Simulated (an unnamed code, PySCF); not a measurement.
H6FN3Si (SMILES N[Si](N)(N)F), singlet, at a GFN2-xTB geometry. Base run: CASSCF(4,5)/STO-3G (PySCF).

Here is a job for PySCF.
```python
from pyscf import gto, scf, mcscf
import numpy

mol = gto.M(
    atom='''
N    -1.00724228   -0.99688349    0.98975073
Si   -0.00575575   -0.00780284   -0.00185603
N     0.61312638   -0.82986838   -1.38140093
N    -0.69340431    1.44067650   -0.61299095
F     1.13099764    0.48521643    1.04232761
H    -0.57030209   -1.52959510    1.72318767
H    -1.74182035   -1.53263075    0.56097203
H     1.10035778   -0.28563806   -2.07351480
H     1.07952115   -1.71167109   -1.24793684
H    -1.37833767    1.37042804   -1.34499962
H    -0.97517563    2.13392642    0.05981543
''',
    basis='sto-3g',
    verbose=4,
)

mf = scf.RHF(mol)
mf.kernel()
mc = mcscf.CASSCF(mf, 5, 4)
mc.fix_spin_(ss=0.0)
mc.kernel()
occ = numpy.linalg.eigvalsh(mc.fcisolver.make_rdm1(mc.ci, mc.ncas, mc.nelecas))[::-1]
ss = mc.fcisolver.spin_square(mc.ci, mc.ncas, mc.nelecas)[0]
print('natural occupations', occ.round(4), ' <S^2>', round(ss, 4))
```

Programs used: unnamed code, PySCF; a row that names a program was run with it.

Each row names what was changed in the base input (with any setting that the change needs).

| change | ΔE vs base (mEh) | natural occupations | <S^2> of the state |
|---|---|---|---|
| base | 0.000 | 1.99 1.98 0.02 0.01 0.00 | 0.00 |
| fix_spin_ = off | 0.000 | 1.99 1.98 0.02 0.01 0.00 | 0.00 |
| state_average = 2 states | 9.830 | - | - |
| solver = newton | 0.000 | 1.99 1.98 0.02 0.01 0.00 | 0.00 |
| code = unnamed | -10.472 | - | - |
| conv_tol = 1e-5 | 0.233 | 1.99 1.98 0.02 0.01 0.00 | 0.00 |
| active space = 8 electrons, 8 orbitals | ? | ? | 0.00 |
| correction = SC-NEVPT2 | ? | 1.99 1.98 0.02 0.01 0.00 | 0.00 |
| active space = 10 electrons, 8 orbitals | ? | ? | 0.00 |
| code = unnamed; correction = SC-NEVPT2, all electrons | -161.3 | - | - |
| orbitals = fixed (CASCI); correction = SC-NEVPT2 | -153.4 | 2.00 2.00 0.00 0.00 0.00 | 0.00 |

Question: Fill in the missing entries.

Answer: 
- active space = 8 electrons, 8 orbitals, ΔE vs base (mEh): -27.158
- active space = 8 electrons, 8 orbitals, natural occupations: 1.99 1.98 1.98 1.98 0.03 0.02 0.01 0.01
- correction = SC-NEVPT2, ΔE vs base (mEh): -156.6
- active space = 10 electrons, 8 orbitals, ΔE vs base (mEh): -24.264
- active space = 10 electrons, 8 orbitals, natural occupations: 2.00 2.00 1.99 1.98 1.98 0.03 0.02 0.02

Active orbitals are taken around the Fermi level unless the row says otherwise; CASSCF can end in different local minima, and two programs can end on different orbitals. State-averaged rows give the lowest state.
